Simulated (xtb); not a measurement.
AlF3 (SMILES [F][Al]([F])[F]), singlet, geometry from GFN2-xTB (such geometries of metal compounds can be far from the true shape).

The xtb input:
```
$ xtb mol.xyz --gfn 2 --vomega --json

# file mol.xyz
4

Al     0.00000000    -0.00000000    -0.00000000
F     -0.02093275     1.63085400     0.03791596
F      1.42318261    -0.79710311    -0.02717492
F     -1.40224986    -0.83375089    -0.01074104
```

Problem. What does this run give for the vertical electron affinity (with the method's empirical shift), vertical ionisation energy (with the method's empirical shift)?

Solution. 
The vertical electron affinity (with the method's empirical shift) comes out as -0.09 eV. The vertical ionisation energy (with the method's empirical shift) comes out as 13.79 eV.
